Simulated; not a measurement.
Consider the formal exchange of groups at a B–Cl bond: `CC(Cl)BCl` + `C=CBr` → `BC(C)Cl` + `C=C(Cl)Br`.

Isolated molecules relaxed with PBE0-D4/def2-TZVP; ΔE leaves out vibrations. CCSD(T)/CBS adds triple-zeta CCSD(T) − MP2 to the extrapolated MP2 energy (def2 sets, frozen cores). DFT in def2-TZVPP. B3LYP here is the variant with VWN-RPA as its local correlation; programs differ in this. For Br outer-core shells are correlated without core-valence functions, which leaves a few kJ/mol of doubt a bond. Scalar relativity is left out up to krypton. One conformer a species, not always the lowest. Close contacts that the SMILES don't draw, and that count in the energies: B···Cl 2.43 Å in `CC(Cl)BCl`; Cl···B 2.13 Å in `BC(C)Cl`.

```csv
level,ΔE (kJ/mol),difference from CCSD(T)/CBS
LDA (SPW92),140.1,-18.4
B97M-V,160.1,1.6
PBE0-D4,153.4,-5.1
r2SCAN0-D4,159.1,0.6
BHLYP-D4,166.5,8.0
ωB97M-V,157.2,-1.3
B2PLYP,159.8,1.3
revPBE,148.7,-9.8
BLYP,154.2,-4.3
PBE0,153.9,-4.6
B3LYP,159.3,0.8
r2SCAN0,159.0,0.5
BHLYP,167.8,9.3
MP2/def2-TZVPP,157.6,-0.9
SCS-MP2/def2-TZVPP,159.1,0.6
MP2/CBS(def2),155.6,-2.9
CCSD(T)/CBS,158.5,0
```

Largest T1 diagnostic among the species: 0.011.

At CCSD(T), def2-SVP lies +15.6 kJ/mol from the extrapolated value and def2-TZVPP +2.0 kJ/mol. From BLYP to BHLYP (50 % exact exchange), in def2-TZVPP and without D4, ΔE moves by +13.6 kJ/mol.

CCSD(T)/CBS has its own doubt, a few kJ/mol and more with outer-core shells, so smaller differences from it don't rank the levels.

Wall times of runs on species here (6 to 10 atoms): PBE0-D4/def2-TZVPP single point (4 runs), 1.1 to 6 s each; r2SCAN0-D4/def2-TZVPP single point (4 runs), 1.6 to 11 s each; wB97M-V/def2-TZVPP single point (4 runs), 3.5 to 24 s each; PBE0-D4/def2-TZVP vibrational analysis (4 runs), 29 s to 4.3 min each. They ran on 2 to 4 threads of various AMD EPYC and Arm Neoverse processors (where recorded). Some hosts were shared, and the program was a development build.
